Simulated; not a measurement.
Species: Ca4+. Configuration: [Ne] 3s1 3p4 3d1 (not the ground configuration).

Calculated with a radial shooting solver on a logarithmic mesh with Libxc functionals: Dirac Kohn-Sham, LDA (Slater exchange, Perdew-Zunger correlation), spin-unpolarised, spherical densities, point nucleus; open shells are shared between the two j in proportion to 2j + 1.

Energy parts (eV):
total: -18280.435
kinetic: 18415.341
electron-nucleus: -42594.277
Hartree: 6783.930
exchange-correlation: -885.429

Orbitals (lengths in bohr, moments of r in powers of bohr; r(90%) holds 90 % of the orbital's charge):
| orbital | occ. | eigenvalue (eV) | <r^2> | r(90%) | <1/r> |
|---|---|---|---|---|---|
| 1s1/2 | 2 | -4002.047 | 0.007973 | 0.137 | 19.70 |
| 2s1/2 | 2 | -473.1461 | 0.1573 | 0.568 | 4.054 |
| 2p1/2 | 2 | -397.5752 | 0.1310 | 0.537 | 3.988 |
| 2p3/2 | 4 | -393.8664 | 0.1329 | 0.541 | 3.947 |
| 3s1/2 | 1 | -98.5386 | 1.370 | 1.62 | 1.287 |
| 3p1/2 | 1.33333 | -78.9321 | 1.537 | 1.74 | 1.190 |
| 3p3/2 | 2.66667 | -78.4555 | 1.552 | 1.75 | 1.182 |
| 3d3/2 | 0.4 | -48.9216 | 1.959 | 2.04 | 0.9680 |
| 3d5/2 | 0.6 | -48.8768 | 1.963 | 2.04 | 0.9667 |
| 4s1/2 | 0 | -34.6949 | 7.301 | 3.64 | 0.5400 |
| 4p1/2 | 0 | -29.0414 | 8.778 | 4.02 | 0.4935 |
| 4p3/2 | 0 | -28.9323 | 8.839 | 4.03 | 0.4913 |
| 4d3/2 | 0 | -20.7804 | 12.74 | 4.90 | 0.4086 |
| 4d5/2 | 0 | -20.7689 | 12.75 | 4.90 | 0.4083 |
| 4f5/2 | 0 | -15.9537 | 14.45 | 5.32 | 0.3234 |
| 4f7/2 | 0 | -15.9528 | 14.46 | 5.32 | 0.3234 |

The highest occupied level is 3d5/2 at -48.877 eV. Summed over all electrons, <r^2> = 10.64 bohr^2, which gives a Langevin (diamagnetic) susceptibility term of -8.43 x 10^-6 cm^3/mol.

The calculation behind this needed 0.11 s of wall time on one thread (processor not recorded).
